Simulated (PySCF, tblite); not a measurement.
Compound: C4H11ClF2Si2.
Structure used (GFN2-xTB), in Å, numbered top down from 1:
```xyz
20
C4H11ClF2Si2 angstrom
C     -2.282    0.913   -0.396
C     -2.051   -0.555   -0.747
Si    -1.092   -1.516    0.582
C      0.505   -0.553    1.076
F      1.146   -1.318    2.066
Si     1.784   -0.195   -0.289
F      0.986    0.404   -1.558
C      3.010    1.163    0.257
Cl     2.096    2.603    0.797
H     -1.335    1.445   -0.339
H     -2.895    1.396   -1.155
H     -2.790    1.008    0.561
H     -1.522   -0.609   -1.699
H     -3.016   -1.040   -0.904
H     -1.875   -1.656    1.815
H     -0.667   -2.829    0.087
H      0.226    0.374    1.588
H      2.478   -1.374   -0.781
H      3.633    0.858    1.094
H      3.655    1.492   -0.554
```

Jobs on this species (20 atoms, 98 electrons) with PySCF (density fitting) and tblite. Hardware of each: one thread, Intel Xeon 6975P-C (x86_64), shared host. Other jobs ran on the host; a repeat could differ by tens of per cent or more.

```tsv
level and settings	work	basis functions	SCF cycles	wall time
GFN2-xTB	L-BFGS relaxation	–	–	?
GFN2-xTB	Hessian by finite differences	–	–	–
PBE0/pcSseg-1	shieldings, charges and field gradients	229	12	39 s
```

Fill in the missing figures.
